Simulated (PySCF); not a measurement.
Isomers of C6H13PS, mass 148.048 u with the commonest isotopes. Computed with PBE0/pcSseg-1 in PySCF (dipole) on a GFN2-xTB geometry, gas phase. One conformer each, none proved a minimum here; rigid rotors.

Problem. Order these by radius of gyration √(Σ m r²/M), largest first.
A. `[CH2:1]=[CH:2][CH2:3][P@@:4]([CH3:5])(=[S:6])[CH2:7][CH3:8]` with C1–C2–C3–P4 113°, C2–C3–P4–C5 -66°, C3–P4–C7–C8 -74°
B. `[CH3:1][CH2:2][P@:3]1(=[S:4])[CH2:5][C@H:6]([CH3:7])[CH2:8]1` with C1–C2–P3–S4 -55°
C. `[CH3:1][CH:2]([CH3:3])[C@@H:4]1[CH2:5][CH2:6][P@@H:7]1=[S:8]` with C1–C2–C4–C5 176°, C2–C4–C5–C6 -105°, C4–C5–C6–P7 -16°, C5–C6–P7–S8 145°, C2–C4–P7–C6 107°
D. `[CH2:1]=[CH:2][CH2:3][P@@H:4](=[S:5])[CH2:6][CH2:7][CH3:8]` with C1–C2–C3–P4 111°, C2–C3–P4–S5 178°, C3–P4–C6–C7 -173°, P4–C6–C7–C8 -62°
E. `[CH3:1][C@@H:2]1[CH2:3][CH2:4][CH2:5][P@@:6]1([CH3:7])=[S:8]` with C1–C2–C3–C4 -167°, C2–C3–C4–C5 51°, C3–C4–C5–P6 -34°, C4–C5–P6–C7 117°

Solution. D (2.284 Å), A (2.145 Å), B (2.109 Å), C (2.024 Å), E (1.995 Å).

Problem. Order these by rotational constant C, largest first.
A. `[CH2:1]=[CH:2][CH2:3][P@@:4]([CH3:5])(=[S:6])[CH2:7][CH3:8]` with C1–C2–C3–P4 113°, C2–C3–P4–C5 -66°, C3–P4–C7–C8 -74°
B. `[CH3:1][CH:2]([CH3:3])[C@@H:4]1[CH2:5][CH2:6][P@@H:7]1=[S:8]` with C1–C2–C4–C5 176°, C2–C4–C5–C6 -105°, C4–C5–C6–P7 -16°, C5–C6–P7–S8 145°, C2–C4–P7–C6 107°
C. `[CH3:1][CH:2]([CH3:3])[P@@H:4](=[S:5])[CH:6]1[CH2:7][CH2:8]1` with C1–C2–P4–S5 59°, C2–P4–C6–C7 -144°
D. `[CH2:1]=[CH:2][CH2:3][P@@H:4](=[S:5])[CH2:6][CH2:7][CH3:8]` with C1–C2–C3–P4 111°, C2–C3–P4–S5 178°, C3–P4–C6–C7 -173°, P4–C6–C7–C8 -62°
E. `[CH3:1][C@@H:2]1[CH2:3][CH2:4][CH2:5][P@@:6]1([CH3:7])=[S:8]` with C1–C2–C3–C4 -167°, C2–C3–C4–C5 51°, C3–C4–C5–P6 -34°, C4–C5–P6–C7 117°
F. `[CH3:1][CH2:2][P@:3]1(=[S:4])[CH2:5][C@H:6]([CH3:7])[CH2:8]1` with C1–C2–P3–S4 -55°

Solution. E (1031 MHz), B (946.5 MHz), A (880.9 MHz), F (840.0 MHz), C (809.2 MHz), D (691.7 MHz).

Problem. Order these by rotational constant B, smallest first.
A. `[CH3:1][CH:2]([CH3:3])[P@@H:4](=[S:5])[CH:6]1[CH2:7][CH2:8]1` with C1–C2–P4–S5 59°, C2–P4–C6–C7 -144°
B. `[CH2:1]=[CH:2][CH2:3][P@@H:4](=[S:5])[CH2:6][CH2:7][CH3:8]` with C1–C2–C3–P4 111°, C2–C3–P4–S5 178°, C3–P4–C6–C7 -173°, P4–C6–C7–C8 -62°
C. `[CH3:1][C@@H:2]1[CH2:3][CH2:4][CH2:5][P@@:6]1([CH3:7])=[S:8]` with C1–C2–C3–C4 -167°, C2–C3–C4–C5 51°, C3–C4–C5–P6 -34°, C4–C5–P6–C7 117°
D. `[CH3:1][CH2:2][P@:3]1(=[S:4])[CH2:5][C@H:6]([CH3:7])[CH2:8]1` with C1–C2–P3–S4 -55°
E. `[CH3:1][CH:2]([CH3:3])[C@@H:4]1[CH2:5][CH2:6][P@@H:7]1=[S:8]` with C1–C2–C4–C5 176°, C2–C4–C5–C6 -105°, C4–C5–C6–P7 -16°, C5–C6–P7–S8 145°, C2–C4–P7–C6 107°
F. `[CH3:1][C@@H:2]1[CH2:3][CH2:4][CH2:5][CH2:6][P@H:7]1=[S:8]` with C1–C2–C3–C4 179°, C2–C3–C4–C5 67°, C3–C4–C5–C6 -65°, C4–C5–C6–P7 58°

Solution. B (969.2 MHz), D (1084 MHz), F (1173 MHz), A (1200 MHz), C (1230 MHz), E (1322 MHz).

```csv
SMILES,point group,Ia (u·Å²),Ib (u·Å²),Ic (u·Å²),κ,μa (D),μb (D),μc (D)
CC[P@]1(=S)C[C@H](C)C1,C1,249.16,466.41,601.67,-0.59,3.97,2.56,0.36
C[C@@H]1CCC[P@@]1(C)=S,C1,277.35,410.76,490.15,-0.50,4.56,0.22,2.11
C=CC[P@@H](=S)CCC,C1,293.21,521.45,730.59,-0.46,2.85,3.37,0.46
CC(C)[P@@H](=S)C1CC1,C1,277.01,421.26,624.58,-0.23,1.07,4.35,0.53
C=CC[P@@](C)(=S)CC,C1,275.70,512.76,573.68,-0.78,0.85,4.17,1.44
C[C@@H]1CCCC[P@H]1=S,C1,240.48,431.02,626.14,-0.44,5.02,0.45,0.48
CC(C)[C@@H]1CC[P@@H]1=S,C1,297.02,382.34,533.96,-0.01,3.10,2.96,0.89
```

Timing: 7 timed runs behind this (PBE0/pcSseg-1 NMR shielding; inputs of 21 atoms) needed 38 s to 1.9 min of wall time each (median 47 s), on one thread of various Arm Neoverse processors (where recorded). Some hosts were shared, so the times are rough.
